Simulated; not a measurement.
**A barrier at the coupled-cluster level**

Start structure (C2H11NSi, closed shell), relaxed at PBE0-D4/def2-TZVP:

```
15
angstrom
Si -1.9091 -0.3917 0.5187
N -0.6979 -0.9412 -0.5677
C -0.2543 -0.1646 -1.7059
H -1.4997 0.9379 1.0456
H -3.2692 -0.2181 -0.0787
H -2.0094 -1.3905 1.6142
H 1.4205 0.0433 0.7880
C 2.1218 0.7816 1.1774
H -0.6039 -1.9359 -0.6967
H -0.8990 -0.2659 -2.5888
H -0.2305 0.8948 -1.4366
H 0.7634 -0.4423 -1.9943
H 3.1192 0.3469 1.2418
H 1.8013 1.0994 2.1695
H 2.1471 1.6461 0.5137
```

The step: CH₇NSi ([CH3][NH][SiH3]) + CH₄ → CH₆Si ([CH3][SiH3]) + CH₅N ([CH3][NH2]); bonds formed: Si1–C8, N2–H7; bonds broken: Si1–N2, H7–C8. Basis: def2-TZVPP and def2-QZVPP; cores frozen in the correlated methods. Extrapolation: Hartree–Fock as exp(−7.88 √X), correlation as X^−2.97. Energies below are by CCSD(T) at an estimated basis limit (MP2 extrapolated from triple and quadruple zeta, plus CCSD(T) − MP2 in triple zeta).

Problem. What are the electronic barrier and the energy of the step, from the start structure to the end structure? (An estimate is asked for; the value comes from the calculation.)

Solution. Computed: Barrier 61.29 kcal/mol; step energy 10.63 kcal/mol (uphill); reverse barrier, their difference, 50.67 kcal/mol. Barrier and step energy count from the start structure, the reverse barrier from the end structure.

The saddle point: One imaginary mode of 1123i cm⁻¹.
```json
{"pair": "Si1–C8", "start (Å)": "4.25", "saddle (Å)": "2.38", "end (Å)": "1.87"}
{"pair": "N2–H7", "start (Å)": "2.70", "saddle (Å)": "1.17", "end (Å)": "1.01"}
{"pair": "Si1–N2", "start (Å)": "1.72", "saddle (Å)": "1.87", "end (Å)": "3.25"}
{"pair": "H7–C8", "start (Å)": "1.09", "saddle (Å)": "1.57", "end (Å)": "3.98"}
```

Zero-point energy (harmonic, PBE0-D4): ZPE is 78.17 kcal/mol at the start and 76.96 kcal/mol at the saddle, so the barrier goes from 61.29 to 60.09 kcal/mol.

No T1 diagnostic of these runs exceeds 0.011.

Labels in which every atom is bracketed show which atoms are joined, not bond orders.

For scale, one of the runs: CCSD(T)/def2-TZVPP, 289 basis functions, launched by `dft run in.yaml --threads 8 --pin off --events-out ev --progress --plain --max-ram 19148MiB`. Hardware: 8 CPU threads of an Arm Neoverse V2, shared host. Wall time 93 s; peak host memory 9 GiB.
